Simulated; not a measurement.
Results of a calculation; reference values are marked as such.
Correlation energies from several functionals, in hartree. Species: Ar16+ [He]; Hg [Hg]; Am2+ [Rn] 5f7; Sc9+ [Ne] 3s2; Bi3+ [Hg]. Level of theory: non-relativistic Kohn-Sham, exchange-only PBE, spin-polarised, spherical densities, point nucleus (a radial shooting solver on a logarithmic mesh with Libxc functionals). Every spin shell is full or empty, so the densities are truly spherical. Functionals are evaluated on that one density, not self-consistently.

functional      Ar16+       Hg     Am2+      Sc9+     Bi3+
PW92         -0.23609  -8.3189  -9.9546   -1.1473  -8.5218
VWN5         -0.23701  -8.3526  -9.9941   -1.1527  -8.5563
Chachiyo     -0.23420  -8.2273  -9.8445   -1.1315  -8.4316
PBE         -0.048114  -4.8992  -5.9376  -0.46998  -5.0105
LYP         -0.050055  -4.3425  -5.1156  -0.55482  -4.4171
P86          -0.13190  -5.5071  -6.6534  -0.57032  -5.6280
PW91        -0.066648  -5.2542  -6.3603  -0.53689  -5.3780
SCAN        -0.044900  -4.9418  -5.9915  -0.48129  -5.0376
Tao-Mo      -0.033469  -4.7897  -5.8232  -0.43137  -4.9024

Cost: 5 timed runs behind this needed 0.09 to 0.46 s of wall time each (median 0.41 s), on one thread (processor not recorded).
